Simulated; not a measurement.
Values are calculated unless marked as measured or tabulated.
The lawrencium ion Lr75+, 28 electrons, occupied as [Ar] 3d10 (the NIST ground configuration).

Code: a radial shooting solver on a logarithmic mesh with Libxc functionals. Model: scalar-relativistic Kohn-Sham, PBEsol, spin-polarised, spherical densities, finite nucleus; Fermi nuclear charge, rms radius 5.95 fm (estimated from 0.836 A^(1/3) + 0.57 fm).

Energy parts (hartree):
total: -31888.1326
kinetic: 40776.4423
electron-nucleus: -76519.5097
Hartree: 4217.7703
exchange-correlation: -362.8355

Orbitals (lengths in bohr, moments of r in powers of bohr; <r^-3> diverges for s and p1/2; r(max) is where P^2 peaks):
orbital  occ.  eigenvalue (hartree)      <r^2>  <r^-3>    r(max)      <r>
1s          2             -5847.516  0.0001869       -  0.006494  0.01143
2s          2             -1299.923   0.002735       -   0.04011  0.04780
2p          6             -1070.429   0.002621   78620   0.03559  0.04618
3s          2             -472.7447    0.01700       -    0.1136   0.1218
3p          6             -409.4496    0.01888   21040    0.1187   0.1276
3d         10             -366.4049    0.01562    2096   0.09709   0.1160
4s          0             -237.7016    0.06412       -    0.2375   0.2385
4p          0             -213.6502    0.07227    7918    0.2530   0.2524

The highest occupied level is 3d at -9970.4 eV. Summed over all electrons, <r^2> = 0.3250 bohr^2, which gives a Langevin (diamagnetic) susceptibility term of -0.257 x 10^-6 cm^3/mol.

Time and hardware: the run behind this took 0.15 s on one thread (processor not recorded).
